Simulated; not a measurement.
Consider the formal exchange of groups at the Se–Ge bond: `[CH3][Ge]([CH3])([Cl])[SeH]` + `N[SiH2]F` → `N[SiH](F)[SeH]` + `[CH3][GeH]([CH3])[Cl]`.

Computed with an electronic-structure code on PBE0-D4/def2-TZVP structures; ΔE is electronic, products minus reactants. CBS: MP2 limit from def2 TZ/QZ plus the TZ coupled-cluster correction, frozen cores. DFT in def2-TZVPP. B3LYP here is the variant with VWN-RPA as its local correlation; programs differ in this. HSE06 is defined as in plane-wave codes. For Ge, Se outer-core shells are correlated without core-valence functions, which leaves a few kJ/mol of doubt a bond. Scalar relativity is left out up to krypton. Each species was taken in one conformer, which may not be the lowest.

`[CH3][Ge]([CH3])([Cl])[SeH]`:

```xyz
12

C     0.284    0.925    1.359
Ge    0.054   -0.439   -0.002
C     0.205    0.173   -1.838
Cl    1.652   -1.876    0.321
Se   -2.026   -1.520    0.206
H    -0.493    1.683    1.257
H     0.218    0.474    2.349
H     1.266    1.389    1.246
H     0.099   -0.671   -2.520
H     1.186    0.626   -1.987
H    -0.570    0.910   -2.051
H    -1.875   -1.674    1.659
```

`N[SiH2]F`:

Z-matrix (Å, degrees):
```
Si
F 1 1.605
N 1 1.696 2 114.6
H 1 1.479 2 105.8 3 -119.3
H 1 1.479 2 105.8 3 119.3
H 3 1.006 1 122.0 2 77.5
H 3 1.006 1 122.0 2 -77.5
```

`N[SiH](F)[SeH]`:

```xyz
8

N    -0.012   -0.950   -0.741
Si    0.252    0.004    0.634
F     1.818    0.311    0.654
Se   -1.042    1.855    0.517
H    -0.927   -1.046   -1.147
H     0.613   -1.696   -0.999
H    -0.042   -0.583    1.962
H    -0.660    2.104   -0.880
```

`[CH3][GeH]([CH3])[Cl]`:

Z-matrix (Å, degrees):
```
C
Ge 1 1.942
H 1 1.091 2 109.8
H 1 1.092 2 110.1 3 -119.9
H 1 1.090 2 110.2 3 119.9
C 2 1.942 1 113.3 3 56.2
Cl 2 2.173 1 106.7 3 -60.9
H 2 1.540 1 112.0 3 -175.8
H 6 1.092 2 110.1 1 63.9
H 6 1.090 2 109.8 1 -56.0
H 6 1.090 2 110.2 1 -176.0
```

Q: Is it downhill or uphill in electronic energy at CCSD(T)/CBS, and by how much? (An estimate is asked.)

A: the program gave: Uphill: ΔE = +6.9 kJ/mol.

Q: What do these levels give: B3LYP-D4, HSE06, MP2/def2-SVP, CCSD/def2-SVP, MP2/def2-TZVPP, CCSD/CBS(def2)? (An estimate is asked.)

A: The calculation gave: B3LYP-D4 10.6, HSE06 3.9, MP2/def2-SVP 13.4, CCSD/def2-SVP 10.5, MP2/def2-TZVPP 13.3, CCSD/CBS(def2) 5.7 kJ/mol.

Largest T1 diagnostic among the species: 0.011.

The D4 term adds +3.1 kJ/mol with B3LYP and +2.1 kJ/mol with PBE0; it sums over pairs of atoms, weighted by their polarisabilities, and B3LYP, whose exchange is more repulsive, gets the larger term. At CCSD(T), def2-SVP lies +4.8 kJ/mol from the extrapolated value and def2-TZVPP +3.3 kJ/mol.

Wall times of runs on species here (7 to 12 atoms): PBE0-D4/def2-TZVPP single point (4 runs), 1.8 to 19 s each on 2 to 4 threads; B3LYP-D4/def2-TZVPP single point (4 runs), 2.4 to 32 s each on 2 to 4 threads; CCSD(T)/def2-SVP single point (4 runs), 1 to 11 s each on 2 to 4 threads, plus one NVIDIA H100 GPU for one of the runs; PBE0-D4/def2-TZVP relaxation (4 runs), 12 to 58 s each on 2 to 4 threads, plus one NVIDIA H100 GPU for one of the runs; CCSD(T)/def2-TZVPP single point (4 runs), 18 s to 2.7 min each on 2 to 4 threads, plus one NVIDIA H100 GPU for one of the runs; PBE0-D4/def2-TZVP vibrational analysis (3 runs), 43 s to 2.3 min each on 2 to 4 threads. The processor was Arm Neoverse V2 (where recorded). Some hosts and some GPUs were shared, and the program was a development build.
